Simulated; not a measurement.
`C[O][Zn][O]C` + HCl → `C[O][Zn][Cl]` + CH₃OH at 500 K and 1 bar (ligand exchange at a Zn–O bond).

Program: an electronic-structure code. Geometries: PBE0-D4/def2-TZVP. ΔE: electronic, gas phase. CCSD(T)/CBS is the MP2 limit (def2-TZVPP, def2-QZVPP) plus CCSD(T) − MP2 in def2-TZVPP, frozen cores. This one scheme is used for every species. Scalar relativity is left out up to krypton. Each species was taken in one conformer, which may not be the lowest.

| species | CCSD(T)/CBS energy (Eh) | H − E (kJ/mol) | S (J/(mol·K)) |
| --- | --- | --- | --- |
| `C[O][Zn][O]C` | -2008.43989 | 265.1 | 439.8 |
| HCl | -460.38127 | 32.5 | 201.9 |
| `C[O][Zn][Cl]` | -2353.24457 | 147.8 | 380.2 |
| CH₃OH | -115.61712 | 157.0 | 265.4 |

H − E and S are ideal-gas, rigid-rotor, harmonic terms from PBE0-D4/def2-TZVP, for one conformer and one mirror image of each species. 1 Eh = 2625.50 kJ/mol, R = 8.31446 J/(mol·K).

By hand: ΔE, ΔH, ΔS and ΔG.

ΔE = (-2353.24457) + (-115.61712) − (-2008.43989) − (-460.38127) = -0.04053 Eh = -106.4 kJ/mol. Δ(H − E) = 147.8 + 157.0 − 265.1 − 32.5 = 7.2, so ΔH = -99.2 kJ/mol. ΔS = 380.2 + 265.4 − 439.8 − 201.9 = 3.9 J/(mol·K). ΔG = -99.2 − 500 × (3.9)/1000 = -101.2 kJ/mol.

By hand: the equilibrium constant, and the temperature at which ΔG would vanish if ΔH and ΔS stayed fixed.

log₁₀ K = −ΔG/(RT ln 10) = 10.6. ΔH and −TΔS have one sign here, so there is no such temperature.

The number of gas molecules stays the same, so ΔS is small and ΔH decides. A doubt of 5 kJ/mol in ΔE shifts log₁₀ K by 0.5 here. Other conformers and mirror images would add mixing entropy, several J/(mol·K) or more a flexible species. Modes under 60 cm⁻¹, often nearly free rotors, make the harmonic entropy too high. These are equilibria of isolated gas molecules and say nothing of rates. Largest T1 diagnostic: 0.017 (customary marks: 0.02 for closed shells, 0.045 for open ones).

ΔS is within the doubt of such terms, so its sign, and with it that verdict, could turn.

Wall-clock times of runs on species here (2 to 11 atoms): PBE0-D4/def2-TZVPP single point (4 runs), 0.2 to 3.7 s each on 2 to 4 threads; CCSD(T)/def2-TZVPP single point (2 runs), 0.25 to 6.5 s each on 2 threads; PBE0-D4/def2-TZVP relaxation (4 runs), 0.65 s to 1.7 min each on 2 to 4 threads; CCSD(T)/def2-QZVPP single point (2 runs), 0.95 to 87 s each on 2 threads; PBE0-D4/def2-TZVP vibrational analysis (4 runs), 1.5 s to 3 min each on 2 to 4 threads. They ran on AMD EPYC 7R43 or Arm Neoverse V2 (where recorded). Some hosts were shared with other jobs. The program was a development build.
